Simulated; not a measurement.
Values are calculated unless marked as measured or tabulated.
Species: Am. Configuration: [Rn] 5f7 6d1 7s1 (not the ground configuration).

Code: a radial shooting solver on a logarithmic mesh with Libxc functionals. Model: Dirac Kohn-Sham, PBE, spin-unpolarised, spherical densities, finite nucleus; open shells fill j = l - 1/2 first; Fermi nuclear charge, rms radius 5.9048 fm.

Energy parts (hartree):
| part | energy |
|---|---|
| total | -30496.0773 |
| kinetic | 37959.6033 |
| electron-nucleus | -79281.1901 |
| Hartree | 11333.7298 |
| exchange-correlation | -508.2204 |

Orbitals (lengths in bohr, moments of r in powers of bohr):
orbital,occ.,eigenvalue (hartree),<r>
1s1/2,2,-4596.455,0.01302
2s1/2,2,-869.0151,0.05380
2p1/2,2,-839.9613,0.04333
2p3/2,4,-674.8058,0.05398
3s1/2,2,-221.5613,0.1402
3p1/2,2,-208.0810,0.1314
3p3/2,4,-169.7079,0.1505
3d3/2,4,-148.1982,0.1295
3d5/2,6,-140.5532,0.1351
4s1/2,2,-57.43086,0.3039
4p1/2,2,-51.24645,0.3015
4p3/2,4,-41.08044,0.3387
4d3/2,4,-31.20119,0.3341
4d5/2,6,-29.35082,0.3451
4f5/2,6,-16.34814,0.3313
4f7/2,8,-15.85267,0.3367
5s1/2,2,-12.84288,0.6272
5p1/2,2,-10.37509,0.6496
5p3/2,4,-7.87809,0.7293
5d3/2,4,-4.24841,0.8094
5d5/2,6,-3.87669,0.8375
5f5/2,6,-0.08017,1.364
5f7/2,1,-0.03870,1.448
6s1/2,2,-1.81923,1.393
6p1/2,2,-1.10683,1.563
6p3/2,4,-0.72236,1.835
6d3/2,1,-0.04139,3.788
6d5/2,0,-0.02855,4.314
7s1/2,1,-0.13404,4.180

The highest occupied level is 5f7/2 at -1.053 eV. The density falls to 0.001 e/bohr^3 at r = 5.06 bohr.

Cost: the run behind this took 0.37 s of wall time on one thread of Intel Xeon Platinum 8488C. The host was shared with other jobs, which can slow a run.
